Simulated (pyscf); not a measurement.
Single points on ωB97X-D3(BJ)/def2-SVP structures (PySCF, gas phase).

### Question
What is the homolytic dissociation enthalpy (298 K, ωB97M-D3(BJ)/def2-TZVP) of the Hf–Se bond of Cl–HfH(Cl)–SeH, to [Cl–HfH–Cl]• + SeH•?

### Answer
Hf–Se to [Cl–HfH–Cl]• + SeH•: 82.9 kcal/mol. The 7 functionals that were run give +79.8 (M06-2X) to +94.3 kcal/mol (ωB97X-D3(BJ)). The radicals are drawn with the spin at the cut bond; how far it spreads was not checked. Left out: the spin-orbit lowering of SeH, which is large for Br, Se, Te and I. Open-shell species with a d-block atom are single-reference here; other states, and whether the spin sits on metal or ligand, were not checked. Elements up to Kr have no core potential and no relativistic terms here. Elements past Kr carry the def2 core potentials, without spin-orbit coupling.
